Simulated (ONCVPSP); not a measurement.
**LDA (Perdew-Zunger) ONCV dataset for barium, scalar-relativistic all-electron reference.**

- Element: Ba
- Generator: ONCVPSP 4.0.1
- Type: optimised norm-conserving Vanderbilt (ONCV)
- Functional: LDA (Perdew-Zunger)
- Relativity: scalar-relativistic
- Frozen core: [Kr] 4d10
- Valence charge: 10
- Reference configuration: 5s2 5p6 6s2
- Partial waves: 5s+6s: rc 2.40 bohr, ncon 4, nbas 8, qcut 4.1 1/bohr, 2 projectors; 5p: rc 2.25 bohr, ncon 3, nbas 7, qcut 5 1/bohr, 2 projectors, debl 1.4 Ha; d scattering state at 0.22 Ha: rc 2.25 bohr, ncon 4, nbas 8, qcut 3.9 1/bohr, local
- Local potential: the d channel
- Core correction: none

In the d channel the program set the typed energies aside and used 0.050 Ha.

All-electron outer shells of the reference configuration (LDA (Perdew-Zunger), scalar-relativistic, ld1.x):

```csv
shell,level (eV),outermost node (bohr),outermost maximum (bohr)
5s,-33.80,0.80,1.47
5p,-18.80,0.86,1.67
6s,-3.35,1.96,4.05
```

What the tests gave:

* Cutoffs needed: 8.3 Ha and 11 Ha (the cutoffs (Ha) at which the residual kinetic energy of the hardest occupied pseudo-wave falls to 1 and 0.1 mHa per electron)
* Ghost test: no bound ghost flagged; no localised positive-energy state flagged
* Largest excitation error: -4.5 meV (all-electron minus pseudo) for 5s2 5p5 6s2, out of 4 test configurations

Generation and tests took about 5.5 s on one core of a shared server CPU.
